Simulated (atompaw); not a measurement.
**Building the PAW (atompaw) potential for erbium (PBE, scalar-relativistic).**

- Element: Er (Z = 68)
- Generator: atompaw 4.2.0.5
- Type: PAW
- Functional: PBE
- Relativity: scalar-relativistic
- Frozen core: [Kr] 4d10
- Valence charge: 22
- Reference configuration: 4f11 5s2 5p6 5d1 6s2 6p0
- Partial waves: 5s (bound): rc 1.95 bohr; 6s (bound): rc 2.40 bohr; 5p (bound): rc 2.40 bohr; 6p (bound, empty): rc 2.40 bohr; 5d (bound): rc 2.40 bohr; 5d channel at 1.85 Ry: rc 2.40 bohr; 4f (bound): rc 0.85 bohr; 4f channel at 2 Ry: rc 0.85 bohr
- Local potential: troulliermartins scheme with l = 4 at 0 Ry, radius 1.85 bohr
- Core correction: smooth core density matched at 1.55 bohr
- Augmentation charge: sinc compensation charge, radius 1.75 bohr; PAW radius 2.40 bohr; waves and projectors: custom rrkj gramschmidtortho

All-electron outer shells of the reference configuration (PBE, scalar-relativistic, ld1.x):

```
shell  level (eV)  outermost node (bohr)  outermost maximum (bohr)
   4p     -322.05                   0.27                      0.49
   4d     -172.63                   0.25                      0.51
   5s      -56.02                   0.60                      1.10
   5p      -29.76                   0.65                      1.26
   4f       -9.48                      –                      0.51
   6s       -4.41                   1.49                      3.22
   5d       -2.09                   0.73                      1.88
   6p       -1.33                   1.81                      4.40
```

Q: Does this generation succeed?

A: No. atompaw 4.2.0.5 stopped with "atompaw: The overlap operator has at least one negative eigenvalue!": the overlap operator built from these waves and projectors is not positive definite.

The atompaw run behind this lasted 16 s of wall time on one thread (processor not recorded).
